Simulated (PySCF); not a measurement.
A species of formula C6H9NO has this rotational fingerprint, computed with PBE0/def2-SVPD in PySCF (dipole) on a GFN2-xTB geometry, gas phase:

```
Rotational constants : A = 3975, B = 1219, C = 1011 MHz
Dipole components    : |μa| = 1.29 D, |μb| = 1.68 D, |μc| = 1.33 D
Inertial defect      : -41.82 u·Å²
κ                    : -0.86
```

Problem. Which candidate fits, each taken in the one conformer that was computed?
A. `[CH3:1][C:2](=[O:3])[N:4]1[CH2:5][CH:6]=[CH:7][CH2:8]1` with C1–C2–N4–C5 180°
B. `[CH:1]#[C:2][CH2:3][C:4](=[O:5])[NH:6][CH2:7][CH3:8]` with C2–C3–C4–O5 -149°, C3–C4–N6–C7 -176°, C4–N6–C7–C8 112°
C. `[CH2:1]=[CH:2]/[N:3]=[CH:4]\[CH2:5][C:6]([CH3:7])=[O:8]` with C1–C2–N3–C4 -67°, N3–C4–C5–C6 127°, C4–C5–C6–C7 -90°

Solution. C. It is C=C/N=C\CC(C)=O, an asymmetric top, point group C1. The candidates at the same level (rigid rotor, commonest isotopes):

```json
{"SMILES": "CC(=O)N1CC=CC1", "A (MHz)": "4417", "B (MHz)": "1646", "C (MHz)": "1227", "μa (D)": "2.94", "μb (D)": "2.89", "μc (D)": "0.00", "Δ (u·Å²)": "-9.47", "point group": "Cs", "rotor": "asymmetric top"}
{"SMILES": "C#CCC(=O)NCC", "A (MHz)": "2823", "B (MHz)": "1431", "C (MHz)": "1024", "μa (D)": "0.46", "μb (D)": "3.13", "μc (D)": "1.31", "Δ (u·Å²)": "-38.45", "point group": "C1", "rotor": "asymmetric top"}
{"SMILES": "C=C/N=C\\CC(C)=O", "A (MHz)": "3975", "B (MHz)": "1219", "C (MHz)": "1011", "μa (D)": "1.29", "μb (D)": "1.68", "μc (D)": "1.33", "Δ (u·Å²)": "-41.82", "point group": "C1", "rotor": "asymmetric top"}
```

`C#CCC(=O)NCC` has A 29 % too low; `CC(=O)N1CC=CC1` has B 35 % too high. No structure here is proved a minimum.

Cost: 3 timed runs behind this (TDDFT PBE0/def2-SVPD; inputs of 17 atoms) took 52 to 76 s of wall time each, on one thread of Arm Neoverse V1 (where recorded). Some hosts were shared with other jobs.
